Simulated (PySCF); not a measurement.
Geometry (Å), X unknown:
```csv
atom,x,y,z
X1,0.00,0.00,0.00
C2,-0.01,0.00,1.98
O3,-0.03,0.01,3.12
C4,0.01,0.01,-1.98
O5,0.01,0.02,-3.11
C6,1.98,0.00,0.00
O7,3.12,0.00,-0.01
C8,-1.98,-0.01,-0.01
O9,-3.11,-0.03,-0.02
C10,-0.01,1.98,0.01
O11,-0.01,3.11,0.01
C12,0.01,-1.98,0.00
O13,0.02,-3.11,0.01
```

Total charge 0, multiplicity 1, GFN2-xTB geometry.

GIAO shieldings of the other atoms, PBE0, x2c-SVPall-2c with free s on X and x2c-SVPall-2c elsewhere, two-component X2C with screened spin–orbit coupling, IEF-PCM dichloromethane (PySCF).

| atoms | spin-free (ppm) | with spin–orbit (ppm) |
| --- | --- | --- |
| O3/O5/O7/O9/O11/O13 | -24.8 | -25.5 |
| C2/C4/C6/C8/C10/C12 | -3.1 | 2.3 |

The difference holds spin–orbit coupling.

What is X, and roughly what is its own shielding with spin–orbit coupling?

Results:

X is molybdenum (Mo); σ = 2194 ppm at X1. The compound is Mo(CO)6 ([O+]#[C-]->[Mo](<-[C-]#[O+])(<-[C-]#[O+])(<-[C-]#[O+])(<-[C-]#[O+])<-[C-]#[O+], C$_{6}$MoO$_{6}$).

Time and hardware: of two timed runs behind this (inputs of 13 atoms), the shorter needed 2.2 min of wall time and the longer 7 min, on one thread of Arm Neoverse V2. The hosts were shared with other jobs.
